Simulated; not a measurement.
Consider the formal hydrolysis of the Al–C bond: `[CH3][AlH][SiH](C)S` + H₂O → `C[SiH](S)[AlH][OH]` + CH₄.

Calculated with an electronic-structure code (gas phase, PBE0-D4/def2-TZVP geometries, no zero-point term in ΔE). CCSD(T)/CBS is the MP2 limit (def2-TZVPP, def2-QZVPP) plus CCSD(T) − MP2 in def2-TZVPP, frozen cores. This one scheme is used for every species. DFT in def2-TZVPP. Each species was taken in one conformer, which may not be the lowest. Close contacts that the SMILES don't draw, and that count in the energies: Al···S 2.63 Å in `C[SiH](S)[AlH][OH]`.

**Question.** Is it downhill or uphill in electronic energy at CCSD(T)/CBS, and by how much? (Estimate.)

**Answer.** Computed: Downhill: ΔE = -33.9 kcal/mol.

**Question.** What do these levels give: PBE, r2SCAN, PBE0, HF/def2-TZVPP, CCSD(T)/def2-TZVPP, MP2/CBS(def2)? (Best estimate.)

**Answer.** Computed: PBE -34.6, r2SCAN -37.1, PBE0 -34.0, HF/def2-TZVPP -33.1, CCSD(T)/def2-TZVPP -34.6, MP2/CBS(def2) -34.9 kcal/mol.

Largest T1 diagnostic among the species: 0.012.

In def2-TZVPP, CCSD(T) changes the Hartree–Fock value by −1.5 kcal/mol (the triples alone add −0.6 kcal/mol) and MP2 changes it by −2.6 kcal/mol.

Wall times of runs on species here (3 to 14 atoms): PBE0-D4/def2-TZVP vibrational analysis (2 runs), 0.8 to 1.7 s each on 2 threads; CCSD(T)/def2-TZVPP single point (4 runs), 0.3 s to 13 min each on 2 to 4 threads. The processor was Arm Neoverse V2 (where recorded). Some hosts were shared, and the program was a development build.
